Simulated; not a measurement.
Species: the boron ion B2+. Configuration: [He] 2s1. Method: Dirac Kohn-Sham, PBEsol, spin-unpolarised, spherical densities, point nucleus; computed with a radial shooting solver on a logarithmic mesh with Libxc functionals.

Normalised radial functions P(r) = r R(r) (large component), r in bohr:

r	1s1/2	2p1/2	2p3/2
0.03035	0.5432	0.0044	0.0043
0.03736	0.6458	0.0065	0.0064
0.04563	0.7568	0.0095	0.0094
0.05574	0.8791	0.0138	0.0137
0.06808	1.0101	0.0199	0.0199
0.08315	1.1453	0.0287	0.0286
0.1024	1.2831	0.0416	0.0414
0.125	1.4032	0.0588	0.0587
0.1527	1.4990	0.0824	0.0822
0.1865	1.5568	0.1140	0.1138
0.2278	1.5629	0.1555	0.1553
0.2783	1.5066	0.2086	0.2083
0.3426	1.3766	0.2773	0.2770
0.4185	1.1885	0.3563	0.3560
0.5111	0.9554	0.4457	0.4454
0.6243	0.7051	0.5406	0.5403
0.7625	0.4692	0.6326	0.6323
0.9314	0.2759	0.7105	0.7103
1.147	0.1359	0.7618	0.7617
1.401	0.0572	0.7623	0.7623
1.711	0.0193	0.7013	0.7014
2.089	0.0049	0.5814	0.5815
2.552	0.0009	0.4260	0.4261
3.117	0.0001	0.2702	0.2703
3.838	0.0000	0.1394	0.1395
4.687	0.0000	0.0589	0.0590
5.725	0.0000	0.0191	0.0191

1s1/2: eigenvalue -210.02 eV, 0 radial nodes, <r> = 0.329 bohr, 90 % of the charge inside 0.591 bohr. 2p1/2 (empty): eigenvalue -25.274 eV, 0 radial nodes, <r> = 1.60 bohr, 90 % of the charge inside 2.59 bohr. 2p3/2 (empty): eigenvalue -25.267 eV, 0 radial nodes, <r> = 1.60 bohr, 90 % of the charge inside 2.59 bohr.

Timing: the calculation behind this took 0.05 s on one thread (processor not recorded).
